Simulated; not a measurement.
Reaction (redistribution): `[F][Ge]([F])([Cl])[Br]` + `C[CH2][AlH][CH3]` → `[CH3][Ge]([F])([F])[Cl]` + `[CH3][AlH][CH2]Br`

Computed with an electronic-structure code on PBE0-D4/def2-TZVP structures; ΔE is electronic, products minus reactants. CCSD(T)/CBS adds triple-zeta CCSD(T) − MP2 to the extrapolated MP2 energy (def2 sets, frozen cores). DFT in def2-TZVPP. For Br, Ge outer-core shells are correlated without core-valence functions, which leaves a few kJ/mol of doubt a bond. Scalar relativity is left out up to krypton. One conformer a species, not always the lowest.

Problem. Is it downhill or uphill in electronic energy at CCSD(T)/CBS, and by how much? (An estimate is asked.)

Solution. The program gave: Uphill: ΔE = +0.49 eV.

Problem. What do these levels give: ωB97X-V, PBE, SCS-MP2/def2-TZVPP, MP2/def2-QZVPP, MP2/CBS(def2), CCSD/CBS(def2)? (Estimate.)

Solution. The program gave: ωB97X-V 0.55, PBE 0.55, SCS-MP2/def2-TZVPP 0.53, MP2/def2-QZVPP 0.52, MP2/CBS(def2) 0.51, CCSD/CBS(def2) 0.50 eV.

Largest T1 diagnostic among the species: 0.011.

In def2-TZVPP, CCSD(T) changes the Hartree–Fock value by −0.08 eV (the triples alone add −0.01 eV) and MP2 changes it by −0.06 eV.

Wall-clock times of runs on species here (5 to 13 atoms): PBE0-D4/def2-TZVPP single point (4 runs), 2 to 7.5 s each; PBE0-D4/def2-TZVP vibrational analysis (3 runs), 35 s to 2.1 min each. They ran on 4 threads of Arm Neoverse V1 or Intel Xeon at 2.8 GHz (where recorded). Some hosts were shared, and the program was a development build.
